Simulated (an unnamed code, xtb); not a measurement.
PBE against CCSD(T) for [AlH(OH)]+, multiplicity 1. Each level is taken at its own relaxed geometries (xtb for GFN1-xTB, GFN2-xTB; the unnamed code for the rest; where no basis is named, def2-TZVP; correlated levels with the program's default frozen cores; DFT functionals carry a dispersion term only where D3 is named).

The structure compared is the lowest at CCSD(T) among those that both levels reach and that pass the checks made (modes over 15 cm⁻¹, clear bonding, no singlet with degenerate open orbitals and, where defined, T1 under 0.022 for singlets or 0.03 for open shells and <S²> within 0.1 of the pure value). Its geometry at CCSD(T):

```xyz
4

Al     0.6485     0.0000     0.0651
H      2.1839     0.0000     0.2190
O     -0.9401     0.0000    -0.0943
H     -1.8923     0.0000    -0.1898
```
Charge +1, spin multiplicity 1.

| quantity | GFN1-xTB | GFN2-xTB | HF | PBE | MP2 | CCSD(T) | PBE − CCSD(T) |
|---|---|---|---|---|---|---|---|
| mean Al–H bond (Å) | 1.448 | 1.508 | 1.532 | 1.555 | 1.537 | 1.543 | +0.012 |
| mean O–Al bond (Å) | 1.593 | 1.601 | 1.578 | 1.605 | 1.599 | 1.597 | +0.008 |
| mean O–H bond (Å) | 0.962 | 0.965 | 0.938 | 0.964 | 0.958 | 0.957 | +0.007 |
| highest mode (cm⁻¹) | 3602 | 3472 | 4224 | 3847 | 3939 | 3956 | -110 |
| harmonic zero-point energy (kcal/mol) | 11.35 | 12.07 | 12.99 | 11.24 | 12.10 | 12.02 | -0.79 |

The ab initio and DFT runs are restricted. Only some starts were tried; other isomers or loose complexes may lie lower. Modes are matched by rank, not by symmetry. 

CCSD(T) is a level with limits of its own, so these are differences from it and not errors. Differences are taken before rounding.
Bonds are judged by distance (1.2 times the sum of covalent radii, 1.32 for bridging hydrogen, 1.5 where pieces are held stiffly; atoms across a flat four-ring of two O, N, S or halogen bridges, and doubly bridged s-block atoms, are not joined).
